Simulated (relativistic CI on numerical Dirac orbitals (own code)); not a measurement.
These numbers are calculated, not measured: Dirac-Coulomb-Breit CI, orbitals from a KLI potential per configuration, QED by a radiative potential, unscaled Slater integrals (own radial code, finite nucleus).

The strongest absorption lines from the ground level of an ion, among the configurations computed and to levels below about 455 eV (vacuum wavelength in nm, gf): 2.7315 (0.00062), 2.7345 (0.0021), 2.7536 (0.008), 2.7608 (7.1), 2.8041 (0.028), 2.8400 (0.0077), 2.8633 (0.039), 2.8806 (1.1).

(1) Which ion is it?
A. Rf46+
B. Rf50+
C. Fm44+
D. Rf48+

Answers

(1) D. Rf48+ has 56 electrons and the ground level 4s²4p⁶4d¹⁰4f¹⁰ ⁵I8; the strongest line goes to 4s²4p⁶4d⁹4f¹¹ ⁵I°8. The pattern of lines fixes the number of electrons, and along that sequence the line energies rise steadily with the charge (about as its square where n changes within one kind of shell, about linearly where n is kept but much faster in heavy ions where fine structure, which grows about as Z⁴, sets the gap, and irregularly where shells cross), which fixes Z. Configurations outside the model, such as inner-shell arrays, can give stronger lines. At this charge energies of transitions that change n are usually good to better than 1 %, and those within a shell (Δn = 0) to a few per cent.

LS names give the leading component of a level, which can be under half, so a name can repeat, a term be missing and a line seem to break the LS rules.

Cost: the calculation behind this took 1.6 s of wall time on one thread (processor not recorded).
